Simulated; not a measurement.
`C=N[SiH](C)Cl` + `CB[SiH3]` → `C=N[SiH]([SiH3])Cl` + `CBC`  (redistribution)

Gas-phase electronic energies from the program, PBE0-D4/def2-TZVP geometries. CCSD(T)/CBS adds triple-zeta CCSD(T) − MP2 to the extrapolated MP2 energy (def2 sets, frozen cores). DFT in def2-TZVPP. B3LYP here is the variant with VWN-RPA as its local correlation; programs differ in this. One conformer a species, not always the lowest.

```
             level  ΔE (kcal/mol)  difference from CCSD(T)/CBS
            PBE-D4           -5.3                         -1.7
           ωB97X-V           -3.7                         -0.1
               PBE           -5.2                         -1.6
            r2SCAN           -4.3                         -0.7
              PBE0           -4.7                         -1.1
             B3LYP           -4.4                         -0.8
     HF/def2-TZVPP           -3.2                          0.4
SCS-MP2/def2-TZVPP           -3.2                          0.4
   CCSD/def2-TZVPP           -3.2                          0.4
SCS-MP2/def2-QZVPP           -3.3                          0.3
       CCSD(T)/CBS           -3.6                            0
```

Largest T1 diagnostic among the species: 0.013.

CCSD(T)/CBS has its own doubt, a few kJ/mol and more with outer-core shells, so smaller differences from it don't rank the levels.

Wall times of runs on species here (10 to 11 atoms): PBE-D4/def2-TZVPP single point (4 runs), 2.2 to 3 s each; wB97X-V/def2-TZVPP single point (4 runs), 7.5 to 9.5 s each; PBE0-D4/def2-TZVP relaxation (4 runs), 19 to 38 s each; CCSD(T)/def2-TZVPP single point (4 runs), 39 s to 2.7 min each. They ran on 2 to 4 threads of Arm Neoverse V1 or Arm Neoverse V2 (where recorded). Some hosts were shared, and the program was a development build.
